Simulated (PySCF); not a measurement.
Isomers of C4H5FNP, mass 117.014 u with the commonest isotopes. Computed with CAM-B3LYP/def2-SVPD in PySCF (dipole) on a GFN2-xTB geometry, gas phase. One conformer each, none proved a minimum here; rigid rotors.

Question: Order these by rotational constant A, largest first.
A. `CC1=CNC(F)=P1`
B. `Cc1[nH]c(F)cp1`
C. `[CH3:1]/[C:2]([F:3])=[P:4]\[CH2:5][C:6]#[N:7]` with C2–P4–C5–C6 62°

Answer: A (4905 MHz), B (3900 MHz), C (3534 MHz).

Question: Order these by rotational constant B, smallest first.
A. `Cc1c[nH]c(F)p1`
B. `[CH3:1]/[C:2]([F:3])=[P:4]\[CH2:5][C:6]#[N:7]` with C2–P4–C5–C6 62°
C. `c1(pcc(F)[nH]1)C`

Answer: B (1558 MHz), A (1756 MHz), C (1896 MHz).

```json
{"SMILES": "C/C(F)=P\\CC#N", "point group": "C1", "Ia (u·Å²)": "143.01", "Ib (u·Å²)": "324.47", "Ic (u·Å²)": "413.93", "κ": "-0.71", "μa (D)": "0.55", "μb (D)": "0.99", "μc (D)": "2.98"}
{"SMILES": "Cc1c[nH]c(F)p1", "point group": "Cs", "Ia (u·Å²)": "103.03", "Ib (u·Å²)": "287.86", "Ic (u·Å²)": "387.78", "κ": "-0.75", "μa (D)": "0.77", "μb (D)": "3.21", "μc (D)": "0.00"}
{"SMILES": "Cc1[nH]c(F)cp1", "point group": "Cs", "Ia (u·Å²)": "129.58", "Ib (u·Å²)": "266.54", "Ic (u·Å²)": "392.97", "κ": "-0.53", "μa (D)": "0.49", "μb (D)": "2.73", "μc (D)": "0.01"}
```

Run times: 3 timed runs behind this (TDDFT CAM-B3LYP/def2-SVPD; inputs of 12 atoms) took 32 to 74 s of wall time each, on one thread of Intel Xeon Platinum 8488C (where recorded). Some hosts were shared with other jobs.
